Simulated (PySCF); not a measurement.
**Levels of Ac⁶⁰⁺ from EOM-EA-GCCSD**

Reference: closed-shell Ac⁶¹⁺, [Ar] 3d10; one electron is added. Calculated with PySCF 2.14, two-component X2C-1e with screened spin-orbit coupling, an uncontracted even-tempered set (17 s from 6.8 bohr⁻², ratio 2.6; 15 p from 8.8 bohr⁻², ratio 2.6; 10 d from 8.8 bohr⁻², ratio 2.6; 5 f from 9 bohr⁻², ratio 2.8); frozen [Ar]; the 96 highest virtual spinors dropped; of the others 70 kept and the rest restored at second order. No Breit or QED terms. Binding energies in eV.

```
level  Koopmans
4s1/2    4170.7
4p1/2    4032.7
4p3/2    3753.5
```

Problem. How does correlation move these levels?

Solution. 4s1/2: second order 4172.3, EOM-CCSD 4172.3; 4p1/2: second order 4034.3, EOM-CCSD 4034.3; 4p3/2: second order 3754.8, EOM-CCSD 3754.8.

For comparison, the ionisation energy of Ac⁶⁰⁺ is 4175 ± 4 eV (semi-empirical (NIST evaluation); NIST Atomic Spectra Database, ionization energies).
